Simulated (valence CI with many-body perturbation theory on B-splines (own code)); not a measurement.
**E1 transitions of Hs¹⁰¹⁺**

Level of theory: valence CI with perturbative core correlation (CI+MBPT): five valence electrons over a frozen Dirac-Fock core [He], radial functions for each j: 9 s, 9 p, 8 d, 6 f, 3 g, 1 h, with the one-electron correlation potential Σ1, the two-electron term Σ2, the three-electron term Σ3, Breit, model QED; selected CI, second order for the rest (own B-spline code, finite nucleus).

No measured spectrum was set against this ion. As an estimate, large intervals hold to a few tenths of a per cent, small ones and those within an open d or f shell to about a per cent. Among the levels kept, up to 1500 cm⁻¹ of a level comes from second order outside the variational space, and about a tenth of that is noise between levels of different J, which matters for small intervals.

Lines 151 to 200 of 271 in falling wavelength, among levels below 31133 eV, chosen from the strongest by gf and those to the six lowest levels. Wavelengths and rates use the calculated energies. Electric multipoles are in the length gauge, E1 and E2 with the static RPA response of the core. Weak lines are less certain than strong ones. Lines between different terms over intervals too small for the method are left out, as are lines whose strength nearly cancels. The highest levels of a list are the least certain.

Levels are named by their leading jj configuration (3d3/2^4 stands for four electrons in 3d with j = 3/2), which in mixed levels can hold well under half, so a name can repeat and another be missing. Letters in brackets count levels of one name in rising energy.

```
λ vac (Å)                               Upper                       Lower   A (s⁻¹)  log gf  Branch %
   0.6894         (2s^2 2p1/2 2p3/2 3s) J=5/2  (2s^2 2p1/2 2p3/2^2) J=5/2  8.39e+14   -0.45      71.9
   0.6893     (2s^2 2p1/2 2p3/2 3s) J=3/2 [a]  (2s^2 2p1/2 2p3/2^2) J=3/2  7.64e+14   -0.66      73.8
   0.6889         (2s^2 2p1/2 2p3/2 3s) J=5/2  (2s^2 2p1/2 2p3/2^2) J=3/2  5.96e+13   -1.59       5.1
   0.6889     (2s^2 2p1/2 2p3/2 3s) J=3/2 [b]  (2s^2 2p1/2 2p3/2^2) J=5/2  1.30e+15   -0.43      57.6
   0.6887         (2s^2 2p1/2 2p3/2 3s) J=1/2  (2s^2 2p1/2 2p3/2^2) J=3/2  1.48e+15   -0.68      60.9
   0.6883     (2s^2 2p1/2 2p3/2 3s) J=3/2 [b]  (2s^2 2p1/2 2p3/2^2) J=3/2  1.99e+14   -1.25       8.9
   0.6843     (2s 2p1/2^2 2p3/2 3s) J=3/2 [b]  (2s 2p1/2^2 2p3/2^2) J=5/2  9.29e+13   -1.58       5.7
   0.6774          (2s^2 2p1/2^2 4p3/2) J=3/2  (2s 2p1/2^2 2p3/2^2) J=1/2  8.17e+11   -3.65       0.4
   0.6704          (2s^2 2p1/2^2 4p3/2) J=3/2  (2s 2p1/2^2 2p3/2^2) J=5/2  1.82e+12   -3.31       0.9
   0.6654  (2s 2p1/2^2 2p3/2 3p1/2) J=3/2 [a]  (2s^2 2p1/2 2p3/2^2) J=1/2  1.67e+11   -4.35       0.0
   0.6619      (2s 2p1/2^2 2p3/2 3p1/2) J=5/2  (2s^2 2p1/2 2p3/2^2) J=5/2  4.78e+11   -3.72       0.0
   0.6616  (2s 2p1/2^2 2p3/2 3p1/2) J=3/2 [a]  (2s^2 2p1/2 2p3/2^2) J=5/2  6.80e+10   -4.75       0.0
   0.6614      (2s 2p1/2^2 2p3/2 3p1/2) J=5/2  (2s^2 2p1/2 2p3/2^2) J=3/2  6.19e+10   -4.61       0.0
   0.6612  (2s 2p1/2^2 2p3/2 3p1/2) J=3/2 [a]  (2s^2 2p1/2 2p3/2^2) J=3/2  2.24e+12   -3.23       0.2
   0.6601      (2s 2p1/2^2 2p3/2 3p1/2) J=1/2  (2s^2 2p1/2 2p3/2^2) J=1/2  1.84e+11   -4.62       0.0
   0.6601  (2s 2p1/2^2 2p3/2 3p1/2) J=3/2 [b]  (2s^2 2p1/2 2p3/2^2) J=1/2  6.49e+11   -3.77       0.0
   0.6592          (2s^2 2p1/2^2 4f5/2) J=5/2  (2s 2p1/2^2 2p3/2^2) J=5/2  5.57e+10   -4.66       0.0
   0.6575        (2s 2p1/2 2p3/2^3) J=3/2 [a]  (2s^2 2p1/2^2 2p3/2) J=3/2  1.49e+11   -4.41       0.0
   0.6563  (2s 2p1/2^2 2p3/2 3p1/2) J=3/2 [b]  (2s^2 2p1/2 2p3/2^2) J=5/2  9.72e+11   -3.60       0.0
   0.6559      (2s 2p1/2^2 2p3/2 3p1/2) J=1/2  (2s^2 2p1/2 2p3/2^2) J=3/2  6.62e+11   -4.07       0.0
   0.6559  (2s 2p1/2^2 2p3/2 3p1/2) J=3/2 [b]  (2s^2 2p1/2 2p3/2^2) J=3/2  8.34e+11   -3.67       0.0
   0.6555          (2s^2 2p1/2^2 4f7/2) J=7/2  (2s 2p1/2^2 2p3/2^2) J=5/2  5.00e+11   -3.59       0.0
   0.6513        (2s 2p1/2 2p3/2^3) J=3/2 [b]  (2s^2 2p1/2^2 2p3/2) J=3/2  3.83e+11   -4.01       0.0
   0.6513            (2s 2p1/2 2p3/2^3) J=1/2  (2s^2 2p1/2^2 2p3/2) J=3/2  6.21e+11   -4.10       0.0
   0.6509          (2s^2 2p1/2^2 4d3/2) J=3/2  (2s^2 2p1/2 2p3/2^2) J=1/2  9.75e+10   -4.61       0.0
   0.6481                  (2s 2p3/2^4) J=1/2  (2s^2 2p1/2 2p3/2^2) J=3/2  8.41e+11   -3.97       0.1
   0.6392          (2s^2 2p1/2^2 4d5/2) J=5/2  (2s^2 2p1/2 2p3/2^2) J=5/2  6.38e+10   -4.63       0.0
   0.6387          (2s^2 2p1/2^2 4d5/2) J=5/2  (2s^2 2p1/2 2p3/2^2) J=3/2  1.63e+11   -4.22       0.0
   0.6187  (2s^2 2p1/2 2p3/2 3p3/2) J=1/2 [a]  (2s 2p1/2^2 2p3/2^2) J=1/2  4.63e+11   -4.27       0.4
   0.6186  (2s^2 2p1/2 2p3/2 3p3/2) J=3/2 [a]  (2s 2p1/2^2 2p3/2^2) J=1/2  1.30e+11   -4.53       0.1
   0.6156  (2s^2 2p1/2 2p3/2 3p3/2) J=1/2 [b]  (2s 2p1/2^2 2p3/2^2) J=1/2  4.44e+11   -4.30       0.3
   0.6130  (2s^2 2p1/2 2p3/2 3p3/2) J=5/2 [a]  (2s 2p1/2^2 2p3/2^2) J=5/2  3.27e+11   -3.96       0.3
   0.6128  (2s^2 2p1/2 2p3/2 3p3/2) J=3/2 [a]  (2s 2p1/2^2 2p3/2^2) J=5/2  1.73e+11   -4.41       0.1
   0.6128      (2s^2 2p1/2 2p3/2 3p3/2) J=7/2  (2s 2p1/2^2 2p3/2^2) J=5/2  7.04e+10   -4.50       0.1
   0.6112  (2s^2 2p1/2 2p3/2 3p3/2) J=5/2 [b]  (2s 2p1/2^2 2p3/2^2) J=5/2  1.75e+11   -4.23       0.1
   0.5969  (2s 2p1/2^2 2p3/2 3d3/2) J=3/2 [a]  (2s 2p1/2^2 2p3/2^2) J=1/2  5.04e+14   -0.97      28.5
   0.5964  (2s 2p1/2^2 2p3/2 3d3/2) J=1/2 [a]  (2s 2p1/2^2 2p3/2^2) J=1/2  3.01e+14   -1.49      33.7
   0.5933  (2s^2 2p1/2 2p3/2 3d3/2) J=3/2 [a]  (2s^2 2p1/2 2p3/2^2) J=1/2  2.55e+14   -1.27       8.0
   0.5929  (2s^2 2p1/2 2p3/2 3d3/2) J=1/2 [a]  (2s^2 2p1/2 2p3/2^2) J=1/2  4.91e+14   -1.29      22.1
   0.5927  (2s 2p1/2^2 2p3/2 3d3/2) J=3/2 [b]  (2s 2p1/2^2 2p3/2^2) J=3/2  7.80e+14   -0.78      37.4
   0.5926  (2s 2p1/2^2 2p3/2 3d3/2) J=3/2 [b]  (2s 2p1/2^2 2p3/2^2) J=1/2  2.07e+14   -1.36       9.9
   0.5923  (2s^2 2p1/2 2p3/2 3d3/2) J=3/2 [b]  (2s^2 2p1/2 2p3/2^2) J=1/2  5.06e+14   -0.97       4.9
   0.5921  (2s 2p1/2^2 2p3/2 3d3/2) J=1/2 [b]  (2s 2p1/2^2 2p3/2^2) J=3/2  7.09e+14   -1.13      32.0
   0.5920  (2s 2p1/2^2 2p3/2 3d3/2) J=1/2 [b]  (2s 2p1/2^2 2p3/2^2) J=1/2  5.17e+14   -1.26      23.3
   0.5918  (2s^2 2p1/2 2p3/2 3d3/2) J=1/2 [b]  (2s^2 2p1/2 2p3/2^2) J=1/2  2.59e+14   -1.57       2.5
   0.5918  (2s 2p1/2^2 2p3/2 3d3/2) J=5/2 [a]  (2s 2p1/2^2 2p3/2^2) J=5/2  6.63e+14   -0.68      69.9
   0.5917          (2s^2 2p1/2^2 3d3/2) J=3/2  (2s^2 2p1/2^2 2p3/2) J=3/2  1.21e+15   -0.59      94.8
   0.5915      (2s 2p1/2^2 2p3/2 3d3/2) J=7/2  (2s 2p1/2^2 2p3/2^2) J=5/2  3.34e+14   -0.85      65.1
   0.5914  (2s 2p1/2^2 2p3/2 3d3/2) J=3/2 [a]  (2s 2p1/2^2 2p3/2^2) J=5/2  1.14e+15   -0.62      64.1
   0.5904  (2s^2 2p1/2 2p3/2 3d3/2) J=5/2 [a]  (2s^2 2p1/2 2p3/2^2) J=5/2  7.80e+14   -0.61      87.3
```

Cost: the calculation behind this took 2.7 min of wall time on one thread of Arm Neoverse V2. The host was shared, so the time is rough.
